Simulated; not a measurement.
The gradient vanishes at this geometry of SiH3Cl (point group C2v).

```xyz
5

Si    -0.1699     0.0000     0.0000
Cl     2.0034     0.0000     0.0000
H     -0.0629     1.5049     0.0000
H     -1.7078     0.0000     0.0000
H     -0.0629    -1.5049     0.0000
```
Charge 0, spin multiplicity 1.

Problem. A frequency calculation with PBE-D3(BJ)/def2-TZVP, restricted follows. What does it show?

Solution. First-order saddle, 1105i cm⁻¹. Modes (cm⁻¹): 1105i, 394, 715, 794, 1064, 1251, 1927, 2030, 2088. The lowest imaginary mode moves mainly H4, H3, H5. Stepping along it and relaxing lowers the energy by 268.9 kJ/mol: the bonds are kept, in a shape that is tetrahedral (that point against this one: Cl–Si 2.07 against 2.17 Å; H–Si 1.49 against 1.51/1.54 Å; sorted bond angles differing by up to 71°), and the point group is then C3v (minimum). The finite-difference Hessian keeps the D3 coordination weights fixed.
